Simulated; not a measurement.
One geometry of Rh(C5H4Cl)(CO)2 (C7H4ClO2Rh), several levels of theory.

```yaml
crystal:
  periodic: [false, false, false]
  atoms:
    - {symbol: Rh, position_ang: [0.045176, -0.010579, -0.856239]}
    - {symbol: C, position_ang: [-1.152048, -0.022810, 1.074087]}
    - {symbol: Cl, position_ang: [-2.877371, -0.071067, 1.194744]}
    - {symbol: C, position_ang: [-0.361067, 1.186539, 1.102667]}
    - {symbol: C, position_ang: [0.996557, 0.771665, 1.072037]}
    - {symbol: C, position_ang: [1.039409, -0.682031, 1.082385]}
    - {symbol: C, position_ang: [-0.291960, -1.179799, 1.129998]}
    - {symbol: H, position_ang: [-0.753082, 2.208466, 1.127862]}
    - {symbol: H, position_ang: [1.870081, 1.434722, 1.068666]}
    - {symbol: H, position_ang: [1.951348, -1.291261, 1.093163]}
    - {symbol: H, position_ang: [-0.620226, -2.222881, 1.181393]}
    - {symbol: C, position_ang: [1.354746, -0.031532, -2.166924]}
    - {symbol: O, position_ang: [2.187679, -0.045167, -2.978567]}
    - {symbol: C, position_ang: [-1.274379, -0.018983, -2.161333]}
    - {symbol: O, position_ang: [-2.114855, -0.025251, -2.963940]}
basis:
  gaussian: {orbitals: def2-SVP, initial_orbitals: start.molden}
hamiltonian: {xc: pbe0, dispersion: d4}
scf: {omitted_lower_state_checks: [starts]}
output: {orbitals: {seedname: orbitals}}
```

The file start.molden holds the orbitals of an earlier run on this structure, at another level or in another basis.

```sh
$ dft run in.yaml --threads 4 --pin off --events-out ev --progress --plain --max-ram 9574MiB
```

Output, abridged:

```
Functional definition: PBE0
2188 factors; their error is unknown
mean field evaluation 1: about -26920.2600 eV, gradient 1.1e1 eV
mean field evaluation 2: about -26920.4879 eV, gradient 1.9e-1 eV
mean field evaluation 4: about -26920.6213 eV, gradient 4.8e-4 eV
mean field -26920.62130187 eV, -989.3145853911 hartree, gradient 1.7e-5 eV, S^2 0.000000; 0 other end points of the search recorded, 0 dependent functions left out
reference -26920.62134609 eV, -989.3145870161 hartree; 48, 48 occupied and 147, 147 virtual orbitals, 2188 factors
Total energy: -26921.14622175 eV, -989.3338758410 hartree
Checks for a lower state left out: starts
```

Run time 6 s (4 threads of Arm Neoverse V1 on a shared host), peak host memory 0.88 GiB.

As the first input, with `gaussian: {orbitals: STO-3G, initial_orbitals: start.molden}`, `hamiltonian: {xc: hf}` (abridged; 2.2 s):

```
Functional definition: HF
mean field evaluation 16: about -149829.8296 eV, gradient 4.3e-1 eV
mean field -149830.24114465 eV, -5506.1598034809 hartree, gradient 2.1e-5 eV, S^2 0.000000
Total energy: -149830.24114465 eV, -5506.1598034809 hartree
Checks for a lower state left out: starts
```

Geometry: PBE-D4/def2-SVP.

In the def2 sets Rh takes a core potential, while STO-3G treats all electrons; there is no spin–orbit coupling.
